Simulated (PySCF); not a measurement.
Field gradients from PBE0/pcSseg-1 densities (PySCF, non-relativistic) at GFN2-xTB geometries, isolated species, one conformer each; χzz is the principal value of largest magnitude, with Q(14N) = 0.02044 b. GFN2-xTB bond lengths can be off by several hundredths of an ångström, more for odd bonds, and the gradients follow them. The small basis limits the accuracy of the gradients.

Question: Rank these 14N sites by the size of the quadrupole coupling, smallest first.
A. N8 (nitrile nitrogen) in `[CH3:1][CH2:2][CH2:3][n:4]1[cH:5][c:6]([C:7]#[N:8])[c:9]([CH3:10])[n:11]1`
B. N8 (C=N nitrogen) in `[CH3:1][CH2:2][N:3]1[CH2:4][C@H:5]([CH3:6])[CH:7]=[N:8]1`
C. The silicon-bound nitrogen of `C=C(C)[Si](N)(N)C(F)(F)F`
D. The ammonium nitrogen of `C[NH2+]CCC(F)(F)F`
E. N3 (pyridine-type nitrogen) in `[CH3:1][c:2]1[n:3][n:4]([CH3:5])[c:6]([CH3:7])[p:8]1`
F. N5 (silicon-bound nitrogen) in `[CH3:1][C@@H:2]1[NH:3][SiH2:4][NH:5][C@H:6]1[C:7]([F:8])([F:9])[F:10]`

Answer: D (0.376 MHz), C (4.267 MHz), A (4.514 MHz), E (4.862 MHz), F (5.377 MHz), B (5.963 MHz).

All sites together:

| nucleus | site | Vzz (au) | η | χzz (MHz) |
| --- | --- | --- | --- | --- |
| 14N | N5 (silicon-bound nitrogen) in [CH3:1][C@@H:2]1[NH:3][SiH2:4][NH:5][C@H:6]1[C:7]([F:8])([F:9])[F:10] | -1.119 | 0.43 | -5.377 |
| 14N | N3 (pyridine-type nitrogen) in [CH3:1][c:2]1[n:3][n:4]([CH3:5])[c:6]([CH3:7])[p:8]1 | -1.012 | 0.60 | -4.862 |
| 14N | N8 (C=N nitrogen) in [CH3:1][CH2:2][N:3]1[CH2:4][C@H:5]([CH3:6])[CH:7]=[N:8]1 | -1.242 | 0.12 | -5.963 |
| 14N | N8 (nitrile nitrogen) in [CH3:1][CH2:2][CH2:3][n:4]1[cH:5][c:6]([C:7]#[N:8])[c:9]([CH3:10])[n:11]1 | -0.940 | 0.25 | -4.514 |
| 14N | the silicon-bound nitrogen of C=C(C)[Si](N)(N)C(F)(F)F | -0.889 | 0.30 | -4.267 |
| 14N | the ammonium nitrogen of C[NH2+]CCC(F)(F)F | 0.078 | 0.87 | 0.376 |

Cost: 6 timed runs behind this (PBE0/pcSseg-1 NMR shielding; inputs of 17 to 22 atoms) needed 22 to 93 s of wall time each (median 40 s), on one thread of various Arm Neoverse and Intel Xeon processors. The hosts were shared with other jobs, which can slow a run.
